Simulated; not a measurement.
All-electron atom: Sc in [Ar] 3d1 4s2. Method: scalar-relativistic Kohn-Sham, OLYP, spin-polarised, spherical densities, finite nucleus; open shells are filled with parallel spins first; Fermi nuclear charge, rms radius 3.5459 fm; computed with a radial shooting solver on a logarithmic mesh with Libxc functionals.

Unscreened Slater integrals over Kohn-Sham orbitals (eV). They are taken over the spin-up orbitals.

\begin{tabular}{lr}
integral & value \\ \hline
F0(3d,3d) & 14.332 \\
F2(3d,3d) & 6.3305 \\
F4(3d,3d) & 3.8856 \\
F0(3d,4s) & 8.1241 \\
G2(3d,4s) & 1.5241 \\
F0(3d,3p) & 17.028 \\
F2(3d,3p) & 7.6862 \\
G1(3d,3p) & 9.5332 \\
G3(3d,3p) & 5.6731 \\
F0(3d,3s) & 17.537 \\
G2(3d,3s) & 7.0685 \\
F0(4s,4s) & 6.6090 \\
F0(4s,3p) & 8.5572 \\
G1(4s,3p) & 0.49152 \\
F0(4s,3s) & 8.6098 \\
G0(4s,3s) & 0.33552 \\
F0(3p,3p) & 21.122 \\
F2(3p,3p) & 10.613 \\
F0(3p,3s) & 21.932 \\
G1(3p,3s) & 14.583 \\
F0(3s,3s) & 22.842 \\
\end{tabular}

Derived for the open shells (J is the average intra-shell exchange parameter used in DFT+U). 3d: Racah B = F2/49 - 5 F4/441 = 0.08514 eV, C = 35 F4/441 = 0.3084 eV, C/B = 3.62, F4/F2 = 0.614, J = (F2 + F4)/14 = 0.7297 eV.

Timing: the calculation behind this took 0.2 s of wall time on one thread (processor not recorded).
